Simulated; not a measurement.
`[CH3][Al]([AlH2])[CH2]Cl`, charge 0, multiplicity 1.

(1) Give a relaxed structure at PBE0-D4/def2-TZVP (the Gaussian-basis code of the program). (An estimate is asked.)

Results:

(1) The calculation gave: 
Cartesian coordinates in Å:
```
C -0.392 -1.498 1.318
Al -0.109 -0.107 -0.030
Al 1.015 -0.297 -2.357
C -0.729 1.704 0.463
Cl 1.031 1.856 1.008
H 0.406 -2.245 1.319
H -1.329 -2.033 1.121
H -0.465 -1.076 2.324
H 2.000 -1.486 -2.765
H 0.781 0.811 -3.485
H -0.881 2.494 -0.269
H -1.328 1.877 1.355
```
This is one stationary point; other conformers may exist.

Wall time of a run on this molecule (12 atoms): PBE0-D4/def2-TZVP relaxation, 3.5 min. It ran on 4 threads of Arm Neoverse N1. The host was shared, and the program was a development build.
